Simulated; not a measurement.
The numbers below are computed, except where a source is named.
Valence configurations of Bk I (all share [Rn]). Level of theory: Dirac Kohn-Sham, PBE, spin-unpolarised, spherical densities, point nucleus; open shells fill j = l - 1/2 first (a radial shooting solver on a logarithmic mesh with Libxc functionals). Energies are relative to 5f9 7s2; eigenvalues in eV.

| valence | E (eV) | e(5f5/2) | e(5f7/2) | e(6d3/2) | e(7p1/2) | e(7s1/2) |
|---|---|---|---|---|---|---|
| 5f9 7s2 | 0.000 | -4.042 | -2.603 | - | - | -3.945 |
| 5f9 6d2 | 5.666 | -3.359 | -1.926 | -0.957 | - | - |
| 5f8 7s2 7p1 | 3.677 | -10.086 | -8.541 | - | -2.343 | -5.617 |
| 5f8 6d1 7s2 | 2.752 | -7.764 | -6.228 | -2.142 | - | -4.523 |
| 5f9 7s1.5 7p0.5 | 1.333 | -4.675 | -3.233 | - | -1.624 | -4.330 |
| 5f9.5 6d1.5 | 5.447 | -2.076 | -0.692 | -0.758 | - | - |
| 5f8.5 6d0.5 7s2 | 1.046 | -5.903 | -4.415 | -1.669 | - | -4.268 |
| 5f9 6d1 7s1 | 2.817 | -3.570 | -2.134 | -0.972 | - | -3.811 |
| 5f7 7s2 7p2 | 12.582 | -16.581 | -14.932 | - | -3.246 | -7.126 |
| 5f10 7p1 | 5.036 | -1.696 | -0.355 | - | -1.574 | - |

NIST lists [Rn] 5f9 7s2 as the ground configuration; this level of theory agrees among the configurations tried. The energies are those of spherical spin-averaged densities, not of single terms.

Run times: 10 timed runs behind this took 0.21 to 0.65 s of wall time each (median 0.23 s), on one thread (processor not recorded).
